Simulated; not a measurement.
Po XLIII, configuration [Kr] 4d6.

Method: non-relativistic Kohn-Sham, LDA (Slater exchange, Perdew-Wang correlation), spin-unpolarised, spherical densities, point nucleus; relativity is left out, which matters for an element this heavy; computed with a radial shooting solver on a logarithmic mesh with Libxc functionals.

Energy parts (hartree):
part                       energy
total                 -19548.4297
kinetic                19544.4571
electron-nucleus      -43301.2330
Hartree                 4497.2909
exchange-correlation    -288.9447

Orbitals (lengths in bohr, moments of r in powers of bohr):
orbital,occ.,eigenvalue (hartree),<r>
1s,2,-3120.954,0.01802
2s,2,-587.3998,0.07569
2p,6,-568.9077,0.06389
3s,2,-192.9599,0.1879
3p,6,-184.3029,0.1784
3d,10,-168.2595,0.1552
4s,2,-87.86878,0.3748
4p,6,-83.98181,0.3710
4d,6,-77.00265,0.3590

The highest occupied level is 4d at -2095.3 eV. The electron density at the nucleus is 4.261e+05 e/bohr^3. The density falls to 0.001 e/bohr^3 at r = 0.99 bohr. Virial ratio -V/T = 2.00020. Summed over all electrons, <r^2> = 2.755 bohr^2, which gives a Langevin (diamagnetic) susceptibility term of -2.18 x 10^-6 cm^3/mol.

Timing: the run behind this took 0.07 s (wall time) on one thread (processor not recorded).
